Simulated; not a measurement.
Q: Mt VI, configuration [Rn] 5f14 6d(3/2: 3, 5/2: 1) (not the ground configuration). Method: Dirac Kohn-Sham, relativistic LDA (MacDonald-Vosko exchange, VWN5 correlation), spin-unpolarised, spherical densities, finite nucleus; Fermi nuclear charge, rms radius 6.02 fm (estimated from 0.836 A^(1/3) + 0.57 fm); computed with a radial shooting solver on a logarithmic mesh with Libxc functionals.

Spin-orbit splittings of the eigenvalues, e(l+1/2) - e(l-1/2), with zeta = 2 splitting/(2l+1) and mean radii in bohr:

shell  occ.  splitting (eV)  zeta (eV)  <r> j=l-1/2  <r> j=l+1/2
2p        6            9116       6077      0.03345      0.04621
3p        6               ?          ?       0.1044       0.1271
3d       10           391.2      156.5       0.1084       0.1147
4p        6           618.8      412.5       0.2374       0.2794
4d       10           103.6      41.46       0.2709       0.2823
4f       14           30.28      8.652       0.2617       0.2671
5p        6           174.0      116.0       0.4897       0.5741
5d       10           25.19      10.08       0.6113       0.6376
5f       14           4.954      1.416       0.7640       0.7827
6p        6           34.18      22.79        1.075        1.295
6d        4           3.181      1.272        1.610        1.686

Estimate the 3p splitting.

A: 2194 eV (zeta = 1463 eV).

Time and hardware: the calculation behind this took 0.16 s on one thread (processor not recorded).
